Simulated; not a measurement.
**Energy profile**

The step: BH₂ClO₂ ([OH][B]([OH])[Cl]) + CH₄ → CH₅BO₂ ([CH3][B]([OH])[OH]) + HCl; bonds formed: B1–C6, Cl2–H5; bonds broken: B1–Cl2, H5–C6 (atoms numbered as in the saddle structure below).

B1  (-0.407, 0.373, 0.185)
Cl2  (1.138, 1.728, -0.888)
O3  (-1.498, 0.443, -0.630)
O4  (-0.434, 0.684, 1.505)
H5  (0.930, 0.153, -0.389)
C6  (0.608, -1.066, -0.015)
H7  (-1.287, 0.575, -1.557)
H8  (-1.060, 1.388, 1.694)
H9  (0.696, -1.513, -1.004)
H10  (-0.200, -1.574, 0.519)
H11  (1.514, -1.192, 0.578)
(Å)

Electronic energies by CCSD(T) at an estimated basis limit (MP2 extrapolated from triple and quadruple zeta, plus CCSD(T) − MP2 in triple zeta), on PBE0-D4/def2-TZVP structures; CH$_{6}$BClO$_{2}$, closed shell; no counterpoise correction. Basis: def2-TZVPP and def2-QZVPP; cores frozen in the correlated methods. Extrapolation: Hartree–Fock as exp(−7.88 √X), correlation as X^−2.97.

Problem. Give the profile in kJ/mol, counted from the separated reactants. (An estimate is asked for; the value comes from the calculation.)

Solution. By the calculation:
```csv
point,kJ/mol
"separated: BH$_{2}$ClO$_{2}$ (linked as [OH][B]([OH])[Cl]; B1, Cl2, O3, O4, H7, H8; singlet) + CH$_{4}$ (H5, C6, H9, H10, H11; singlet)",0.0
start structure,-5.2
saddle,236.8
end structure,58.3
"separated: CH$_{5}$BO$_{2}$ (linked as [CH3][B]([OH])[OH]; B1, O3, O4, C6, H7, H8, H9, H10, H11; singlet) + HCl (Cl2, H5; singlet)",81.6
```

T1 diagnostic: at most 0.012.

For scale, one of the runs: CCSD(T)/def2-TZVPP, 250 basis functions, launched by `dft run in.yaml --threads 8 --pin off --events-out ev --progress --plain --max-ram 19148MiB`. The run took 100 s on 8 CPU threads of an Arm Neoverse V1 (shared host), with 5.6 GiB of host memory at its peak.
